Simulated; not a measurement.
Consider the formal exchange of groups at a Ga–Se bond: `[F][Ga]([F])[SeH]` + ethylene → `C=[CH][Ga]([F])[F]` + H₂Se.

Program: an electronic-structure code. Geometries: PBE0-D4/def2-TZVP. ΔE: electronic, gas phase. CCSD(T)/CBS adds triple-zeta CCSD(T) − MP2 to the extrapolated MP2 energy (def2 sets, frozen cores). This one scheme is used for every species. Functionals use def2-TZVPP. For Ga, Se outer-core shells are correlated without core-valence functions, which leaves a few kJ/mol of doubt a bond. Scalar relativity is left out up to krypton. Each species was taken in one conformer, which may not be the lowest.

`[F][Ga]([F])[SeH]`:

Z-matrix (Å, degrees):
```
Ga
F 1 1.738
Se 1 2.287 2 122.2
F 1 1.740 2 114.8 3 180.0
H 3 1.470 1 89.9 2 180.0
```

`C=C`:

Cartesian coordinates in Å:
```
C 0.472 0.029 -0.462
C -0.472 -0.029 0.462
H 0.769 0.969 -0.915
H 0.988 -0.861 -0.806
H -0.769 -0.969 0.915
H -0.988 0.861 0.806
```

`C=[CH][Ga]([F])[F]`:

Z-matrix (Å, degrees):
```
C
C 1 1.330
H 1 1.086 2 122.3
H 1 1.087 2 121.6 3 -180.0
Ga 2 1.920 1 120.4 3 0.0
H 2 1.086 1 119.9 3 180.0
F 5 1.747 2 121.7 1 -0.2
F 5 1.744 2 126.3 1 179.8
```

H₂Se:

```xyz
3

Se   -0.379   -0.516    0.242
H    -0.665    0.684   -0.552
H     1.044   -0.168    0.310
```

```csv
species,revPBE energy (Eh)
`[F][Ga]([F])[SeH]`,-4526.50379
`C=C`,-78.59462
`C=[CH][Ga]([F])[F]`,-2202.51019
H₂Se,-2402.55271
```

(1) Work out ΔE.

Largest T1 diagnostic among the species: 0.014.

Results:

(1) ΔE = (-2202.51019) + (-2402.55271) − (-4526.50379) − (-78.59462) = 0.03551 Eh = +0.97 eV. CCSD(T)/CBS gives +0.94 eV.

From BLYP to BHLYP (50 % exact exchange), in def2-TZVPP and without D4, ΔE moves by +0.04 eV. Leaving LDA and LC-ωPBE aside and taking each functional with its dispersion term where it has one, the values, not all of them listed here, spread over 0.07 eV, from CAM-B3LYP-D4 to BHLYP-D4. LDA lies −0.06 eV from PBE without D4.

Wall times of runs on species here (3 to 8 atoms): PBE0-D4/def2-TZVPP single point (4 runs), 0.5 to 3.5 s each; LC-wPBE/def2-TZVPP single point (4 runs), 0.65 to 3.4 s each; CAM-B3LYP-D4/def2-TZVPP single point (4 runs), 0.75 to 4.2 s each; B3LYP-D4/def2-TZVPP single point (4 runs), 0.81 to 4.6 s each; PBE0-D4/def2-TZVP relaxation (4 runs), 2.9 to 36 s each; PBE0-D4/def2-TZVP vibrational analysis (4 runs), 4.5 s to 2.5 min each. They ran on 2 to 4 threads of AMD EPYC 7R13 or Intel Xeon 6975P-C. The hosts were shared, and the program was a development build.
